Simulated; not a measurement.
The numbers below are computed, except where a source is named.
Task: Coulomb parameter of the 5d shell of neutral iridium in the model configuration [Xe] 4f14 5d7.5 6s1.5, as a second difference U = [E(n + 0.5) + E(n - 0.5) - 2 E(n)] / (0.5)^2 with all orbitals relaxed. "Bare": the charge of the atom changes with n. "Screened": the 6s shell takes up the change at fixed total charge, which measures U(5d,5d) + U(6s,6s) - 2 U(5d,6s). Level of theory: Dirac Kohn-Sham, PBEsol, spin-unpolarised, spherical densities, finite nucleus; open shells are shared between the two j in proportion to 2j + 1; Fermi nuclear charge, rms radius 5.4032 fm (a radial shooting solver on a logarithmic mesh with Libxc functionals). Estimate both.

Result: U(bare) = 9.167 eV, U(screened by 6s) = 0.940 eV. The step up makes a negative ion, whose loosely bound charge lowers the bare value.

Run times: 5 timed runs behind this needed 0.13 s of wall time each, on one thread (processor not recorded).
